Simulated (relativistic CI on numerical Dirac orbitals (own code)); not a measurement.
Radial Dirac CI calculation of Fe²⁺.

Command:

```sh
python run_levels.py task.json out
```

Input:

```
atom Fe  Z=26  charge=2  electrons=24
nucleus A=56  rms_radius_fm=3.7377
hamiltonian dirac-coulomb  breit=on  qed=on  c_scale=1
orbitals kli  potential=per-configuration
slater_scale 1
correlation none
mixing on
grid step=0.0125 r_max=49.7
scf mixing=0.4 start=green max_iterations=150 tolerance=0.0001 node_fill=0.05
configurations
  [Ar] 3d6
  [Ar] 3d5 4s
end
```

Output:

```
SCF 1: [Ar] 3d6
 iter      energy (Ha)   residual   last orbital (Ha)
    1     -1263.350550   1.62e+00     -2.96008
    2     -1269.999992   5.01e-01     -1.62810
    3     -1270.529278   7.70e-02     -1.22868
    4     -1270.561854   8.56e-02     -1.33606
    5     -1270.581721   1.96e-02     -1.27404
    6     -1270.582004   1.48e-03     -1.25157
    7     -1270.582038   1.01e-03     -1.25196
    8     -1270.582095   5.37e-05     -1.25309
SCF 2: [Ar] 3d5 4s
 iter      energy (Ha)   residual   last orbital (Ha)
    1     -1264.689128   1.52e+00     -1.36918
    2     -1269.787748   5.10e-01     -1.08907
    3     -1270.309817   7.78e-02     -0.96847
    4     -1270.342410   7.08e-02     -0.96384
    5     -1270.352494   2.13e-02     -0.94764
    6     -1270.352266   1.60e-03     -0.93994
    7     -1270.352391   2.70e-04     -0.94009
    8     -1270.352380   9.25e-05     -0.94012
orbital energies (Ha): 2s -31.0878  2p1/2 -26.9407  2p3/2 -26.4824  3s -4.4570  3p1/2 -3.2436  3p3/2 -3.1882  3d3/2 -1.2589  3d5/2 -1.2531
configuration averages (Ha): Dirac-Coulomb, Breit, QED
  3d6                          -1270.582095    0.467102    0.312711
  3d5 4s                       -1270.352380    0.467722    0.313016
levels: no., configuration, term, J, E (cm-1), weight
   1 3d6                    5D   4                0.0  1.00
   2 3d6                    5D   3              418.3  1.00
   3 3d6                    5D   2              713.8  1.00
   4 3d6                    5D   1              904.1  1.00
   5 3d6                    5D   0              997.4  1.00
   6 3d5 4s                 7S   3            18296.1  1.00
   7 3d6                    3H   6            22157.1  1.00
   8 3d6                    3H   5            22406.6  0.99
   9 3d6                    3H   4            22596.7  0.99
  10 3d6                    3P   2            24401.6  1.00
  11 3d6                    3F   4            25491.1  0.96
  12 3d6                    3P   1            25621.1  1.00
  13 3d6                    3F   3            25725.7  0.98
  14 3d6                    3F   2            25891.3  1.00
lowest total energy -1269.958796 Ha
end: converged
```

Against the reference input this run has: SCF tolerance 0.0001. The reference run ends at -1269.958790 Ha with Breit and QED terms.

With so few configurations and no correlation, terms lie too far apart (by 10 to 50 % or more near neutrality), their order can be wrong, and levels of other configurations are missing. Terms and fine structure of an open d or f shell near neutrality can be off by tens of per cent either way.
